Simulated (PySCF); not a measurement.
Compound: C8H6.
Structure used (PBE0-D3(BJ)/def2-SVP), in Å, numbered top down from 1:
```
atom  x, y, z in Å
C1     3.353    1.821    2.858
C2     2.602    1.661    1.914
C3     1.755    1.481    0.850
C4     1.005    1.324   -0.096
C5     0.104    1.135   -1.228
C6    -0.728   -0.064   -1.123
C7    -1.412   -1.058   -1.028
C8    -2.231   -2.253   -0.914
H9     4.016    1.963    3.691
H10   -0.540    2.028   -1.325
H11    0.700    1.097   -2.158
H12   -1.698   -3.046   -0.366
H13   -2.496   -2.650   -1.906
H14   -3.168   -2.044   -0.374
```

All values: CAM-B3LYP/def2-SVPD (PySCF, non-relativistic), on one gas-phase PBE0-D3(BJ)/def2-SVP geometry that isn't relaxed in the solvent. The solvent is an IEF-PCM continuum (cavity from Bondi-type radii × 1.2). Only the electrostatic response of the medium enters.

Gas phase at CAM-B3LYP/def2-SVPD: HOMO -8.40 eV, LUMO 0.44 eV, dipole 1.22 D.

Q: What does the continuum do to the energy, the frontier levels and the dipole at CAM-B3LYP/def2-SVPD in dimethylsulfoxide and water?

A: 
```json
{"solvent": "dimethylsulfoxide", "ε": "46.83", "E(solvent) − E(gas) (kJ/mol)": "-23.49", "polarisation term (kJ/mol)": "-27.55", "distortion of the solute (kJ/mol)": "4.06", "HOMO (eV)": "-8.55", "LUMO (eV)": "0.28", "dipole (D)": "1.49"}
{"solvent": "water", "ε": "78.36", "E(solvent) − E(gas) (kJ/mol)": "-23.85", "polarisation term (kJ/mol)": "-28.04", "distortion of the solute (kJ/mol)": "4.19", "HOMO (eV)": "-8.55", "LUMO (eV)": "0.28", "dipole (D)": "1.50"}
```

The first energy column is the sum of the next two and covers electrostatics alone. From dimethylsulfoxide to water the lowering changes by a factor 1.02, Onsager's factor (ε − 1)/(2ε + 1) by 1.01 and ε itself by 1.7.

Q: Which radius a makes the point-dipole formula ΔE = −[(ε − 1)/(2ε + 1)]·μ²/a³ give the value in water, with the gas-phase dipole?

A: μ = 0.481 au and |ΔE| = 0.00908 Eh give a = 1.23 Å; the farthest nucleus lies 5.76 Å from the centroid of the nuclei, so such a sphere wouldn't even hold the nuclei. The formula assumes a rigid point dipole at the centre of a sphere.

Q: Give the dipole vector in the frame of the coordinates (D, pointing from negative to positive charge), gas and water.

A: Gas (-0.86, -0.54, -0.68), solvent (-1.03, -0.54, -0.94). Its length changes by +22 % and its direction by 6°.

Q: How does the static polarisability (CAM-B3LYP/def2-SVPD, frozen core, with the continuum's full static response) change?

A: 
```tsv
medium	isotropic (au)	principal values (au)	⟨r²⟩ of the electrons (bohr²)
gas	100.0	59.9, 82.7, 157.6	1724.5
dimethylsulfoxide	130.9	81.4, 110.7, 200.5	1720.9
water	131.4	81.9, 111.2, 201.1	1720.8
```

The isotropic value in water is 1.31 times the gas-phase one; no cavity-field correction is applied. ⟨r²⟩ is taken about the centre of nuclear charge.

Rough CPU time on one thread of a shared machine: about 60 s. This is the whole response run at CAM-B3LYP/def2-SVPD in water, SCF included.

Cost: 3 timed runs behind this (TDDFT CAM-B3LYP/def2-SVPD; inputs of 14 atoms) needed 44 to 56 s of wall time each, on one thread (processor not recorded).
